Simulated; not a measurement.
`[OH][Sn]([OH])[OH]` radical. Total charge 0; spin multiplicity 2. Sn: def2 effective core potential.

Cartesian coordinates in Å:
```
O 1.2849 -0.3183 1.2427
Sn -0.3482 0.4673 0.4654
O -1.4768 -1.0570 -0.0740
O 0.2208 1.3325 -1.2126
H 1.1215 -1.1694 1.6614
H -1.9329 -0.8996 -0.9070
H 1.1306 1.6444 -1.1758
```

(1) What are the harmonic wavenumbers in cm⁻¹ at PBE0-D4/def2-TZVP (finite differences of forces, unscaled)? (Estimate.)

(2) Is this a minimum?

(3) Give the ideal-gas thermochemistry at 298.15 K and 1 bar (rigid rotor, harmonic oscillator; point group C3, symmetry number 3).

(4) Rotational constants (cm⁻¹)?

## Answers

(1) The program gave: 84, 86, 124, 196, 212, 212, 587, 596, 596, 809, 823, 824, 3863, 3863, 3865.

(2) Yes, all 15 modes are real.

(3) Zero-point energy 100.1 kJ/mol; H(298) − E = 122.1 kJ/mol; entropy 357.1 J/(mol·K), of which translation 172.9, rotation 99.9, vibration 78.6, electronic 5.8; G(298) − E = 15.6 kJ/mol. Modes under 100 cm⁻¹ are hindered rotations or soft bends, so the harmonic entropy is rough.

(4) 0.1548, 0.1544, 0.09667.

Wall times of runs on this molecule (7 atoms): PBE0-D4/def2-TZVP relaxation, 20 s; PBE0-D4/def2-TZVP vibrational analysis, 73 s. They ran on 4 threads of Intel Xeon Platinum 8488C. The hosts were shared, so the times are rough. The program was a development build.
